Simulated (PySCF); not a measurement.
Dipole response of Np⁸⁰⁺ (neptunium, charge +80)

[Ne] 3s2 3p1, 2P determinant. Calculation: PySCF 2.14, in an even-tempered Gaussian basis (16 s from 28 bohr⁻², ratio 2.5; 13 p from 37 bohr⁻², ratio 2.5; 4 d from 140 bohr⁻², ratio 2.7; 4 f from 210 bohr⁻², ratio 2.7); scalar relativity by spin-free X2C-1e. Coupled (time-dependent) response in atomic units; α is the mean over directions.

```csv
method,mean α (bohr³),"α xx, yy, zz",C₆ (like pair),S(−4)
UHF,0.0005724,"0.0006534, 0.0004103, 0.0006534",1.136e-05,3.198e-07
PBE0,0.0005673,"0.0006474, 0.0004070, 0.0006474",1.121e-05,3.149e-07
```

S(−4) is the Cauchy moment in α(ω) = α(0) + S(−4) ω² + …

Spin-orbit coupling is absent.

α(iu) at UHF:

```csv
u (hartree),α(iu) (bohr³)
0,0.0005723
5.00,0.0005645
10.0,0.0005422
20.0,0.0004693
30.0,0.0003855
40.0,0.0003110
50.0,0.0002516
75.0,0.0001578
100,0.0001097
150,6.620e-05
250,3.732e-05
```

A single London oscillator, α(iu) = α/(1 + u²/ω²), gives C₆ = (3/4) ω α². Matching the computed C₆ needs ω = 4 × 1.136e-05 / (3 × 0.0005724²) = 46.2 hartree.

For an ion, C₆ is the dispersion term alone; charge-induced terms of lower order in 1/R come first.

The components differ because the open shell of this determinant is not spherical; for a pure term their mean is the scalar polarisability.

Spin-orbit coupling, absent here, splits the open shell strongly.
